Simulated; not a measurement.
Results of a calculation; reference values are marked as such.
Cm3+, configuration [Rn] 5f6 6d1 (not the ground configuration). Code: a radial shooting solver on a logarithmic mesh with Libxc functionals. Model: non-relativistic Kohn-Sham, BLYP, spin-polarised, spherical densities, point nucleus; open shells are filled with parallel spins first (spin-orbit coupling, left out, can overturn this in heavy ions); relativity is left out, which matters for an element this heavy.

Normalised radial functions P(r) = r R(r), r in bohr:

r,5f down
0.0006067,0.0000
0.0008222,0.0000
0.001114,0.0000
0.00151,0.0000
0.002047,0.0000
0.002774,0.0000
0.003759,0.0000
0.005095,0.0000
0.006905,0.0000
0.009358,0.0001
0.01268,0.0004
0.01719,0.0011
0.0233,0.0033
0.03157,0.0092
0.04279,0.0244
0.05799,0.0597
0.07922,0.1345
0.1074,0.2600
0.1455,0.4229
0.1972,0.5433
0.2673,0.4807
0.3622,0.1326
0.4909,-0.4197
0.6653,-0.8986
0.9017,-1.0422
1.222,-0.8540
1.656,-0.5321
2.245,-0.2509
3.042,-0.0854
4.123,-0.0189
5.587,-0.0022
7.572,-0.0001

5f down (empty): eigenvalue -40.079 eV, 1 radial node at r = 0.392 bohr, <r> = 1.09 bohr, 90 % of the charge inside 1.69 bohr.

The run behind this took 0.37 s of wall time on one thread (processor not recorded).
